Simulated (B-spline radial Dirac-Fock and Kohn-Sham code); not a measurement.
# How the levels of einsteinium move as electrons are removed

These are calculated numbers from a radial finite-basis atomic code; the model is Dirac-Fock (average of configuration) total-energy differences with a finite nucleus, the Breit interaction including its frequency dependence, and self-energy and vacuum-polarisation corrections. Each ion is free and in its tabulated ground configuration. Correlation and solid-state effects are left out.

Reference: Es⁶⁺, [Rn] 5f7, with L1 26891.7 eV, N1 1989.2 eV, N4 1133.4 eV, O5 228.3 eV, P1 147.5 eV, Kα1 (K-L3) 118008.0 eV, Kβ1 (K-M3) 133120.0 eV, Lα1 (L3-M5) 16010.8 eV. Shifts from it, in eV (a dash: the subshell is empty, belongs to an open shell averaged over j, or its hole state is left out as unreliable):

| ion | configuration | L1 | N1 | N4 | O5 | P1 | Kα1 | Kβ1 | Lα1 |
| --- | --- | --- | --- | --- | --- | --- | --- | --- | --- |
| Es⁷⁺ | [Rn] 5f6 | +23.4 | +23.6 | +23.5 | +21.2 | +18.5 | -0.58 | -1.03 | -0.41 |
| Es⁸⁺ | [Rn] 5f5 | +48.0 | +48.4 | +48.1 | +43.2 | +37.6 | -1.21 | -2.11 | -0.83 |
| Es⁹⁺ | [Rn] 5f4 | +73.8 | +74.3 | +73.8 | +66.0 | +57.3 | -1.87 | -3.25 | -1.27 |
| Es¹⁰⁺ | [Xe] 4f14 5d10 5f7 6s2 6p2 | +77.5 | +75.3 | +75.3 | +72.7 | +61.3 | +2.13 | +3.52 | +1.16 |
| Es¹¹⁺ | [Xe] 4f14 5d10 5f6 6s2 6p2 | +104.1 | +101.9 | +101.7 | +96.3 | +81.5 | +1.65 | +2.67 | +0.82 |
| Es¹²⁺ | [Xe] 4f14 5d10 5f5 6s2 6p2 | +131.8 | +129.5 | +129.2 | +120.6 | +102.3 | +1.12 | +1.78 | +0.47 |
| Es¹³⁺ | [Xe] 4f14 5d10 5f4 6s2 6p2 | +160.6 | +158.1 | +157.6 | +145.5 | +123.6 | +0.57 | +0.85 | +0.11 |
| Es¹⁴⁺ | [Xe] 4f14 5d10 5f4 6s2 6p1 | +183.7 | +180.3 | +179.8 | +166.4 | +140.9 | +1.28 | +2.06 | +0.52 |

Over this range L1 (2s) moves by +183.7 eV and Kα1 by +1.3 eV: a line is a difference of two levels that shift in the same direction.
